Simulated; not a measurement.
Species: Tl V. Configuration: [Xe] 4f14 5d9 (the NIST ground configuration).

All-electron calculation, Dirac Kohn-Sham, PBE, spin-unpolarised, spherical densities, point nucleus; open shells fill j = l - 1/2 first. Program: a radial shooting solver on a logarithmic mesh with Libxc functionals.

Energy parts (hartree):
| part | energy |
|---|---|
| total | -20284.9276 |
| kinetic | 23516.2761 |
| electron-nucleus | -51139.5919 |
| Hartree | 7718.9065 |
| exchange-correlation | -380.5182 |

Orbitals (lengths in bohr, moments of r in powers of bohr; r(90%) holds 90 % of the orbital's charge):
\begin{tabular}{lrrrrrrr}
orbital & occ. & eigenvalue (hartree) & <r^4> & <r^2> & r(90%) & <1/r> & small-component weight \\ \hline
1s1/2 & 2 & -3143.433 & 3.753e-07 & 0.0003686 & 0.0299 & 99.55 & 9.53e-02 \\
2s1/2 & 2 & -560.5955 & 0.00005410 & 0.005545 & 0.107 & 24.56 & 2.19e-02 \\
2p1/2 & 2 & -538.0901 & 0.00003200 & 0.003911 & 0.0934 & 24.49 & 2.20e-02 \\
2p3/2 & 4 & -462.1648 & 0.00005093 & 0.005095 & 0.105 & 19.69 & 1.94e-02 \\
3s1/2 & 2 & -135.0890 & 0.001958 & 0.03596 & 0.261 & 9.006 & 7.36e-03 \\
3p1/2 & 2 & -124.9628 & 0.001701 & 0.03272 & 0.252 & 8.913 & 7.30e-03 \\
3p3/2 & 4 & -108.0826 & 0.002394 & 0.03909 & 0.275 & 7.658 & 6.55e-03 \\
3d3/2 & 4 & -91.41796 & 0.001576 & 0.02987 & 0.248 & 7.558 & 6.44e-03 \\
3d5/2 & 6 & -87.81404 & 0.001745 & 0.03159 & 0.254 & 7.276 & 6.24e-03 \\
4s1/2 & 2 & -31.47088 & 0.04326 & 0.1731 & 0.562 & 3.819 & 2.52e-03 \\
4p1/2 & 2 & -27.11131 & 0.04584 & 0.1760 & 0.571 & 3.708 & 2.42e-03 \\
4p3/2 & 4 & -23.00701 & 0.06368 & 0.2077 & 0.620 & 3.274 & 2.13e-03 \\
4d3/2 & 4 & -15.90466 & 0.07438 & 0.2170 & 0.646 & 3.075 & 1.93e-03 \\
4d5/2 & 6 & -15.13901 & 0.08206 & 0.2280 & 0.662 & 2.976 & 1.86e-03 \\
5s1/2 & 2 & -6.48527 & 1.061 & 0.8590 & 1.25 & 1.575 & 6.65e-04 \\
4f5/2 & 6 & -5.97130 & 0.1328 & 0.2589 & 0.740 & 2.626 & 1.49e-03 \\
4f7/2 & 8 & -5.80214 & 0.1404 & 0.2662 & 0.750 & 2.588 & 1.46e-03 \\
5p1/2 & 2 & -5.01830 & 1.446 & 0.9895 & 1.35 & 1.453 & 5.80e-04 \\
5p3/2 & 4 & -4.26595 & 2.091 & 1.188 & 1.48 & 1.296 & 4.92e-04 \\
5d3/2 & 4 & -2.23520 & 5.667 & 1.871 & 1.91 & 1.023 & 3.18e-04 \\
5d5/2 & 5 & -2.14469 & 6.388 & 1.986 & 1.97 & 0.9890 & 3.00e-04 \\
6s1/2 & 0 & -1.72145 & 32.25 & 4.767 & 2.94 & 0.6244 & 1.34e-04 \\
6p1/2 & 0 & -1.36393 & 53.68 & 6.130 & 3.34 & 0.5458 & 1.05e-04 \\
6p3/2 & 0 & -1.25134 & 71.96 & 7.131 & 3.59 & 0.5017 & 9.27e-05 \\
\end{tabular}

The highest occupied level is 5d5/2 at -58.360 eV. The density falls to 0.001 e/bohr^3 at r = 3.04 bohr.

The run behind this took 0.25 s (wall time) on one thread (processor not recorded).
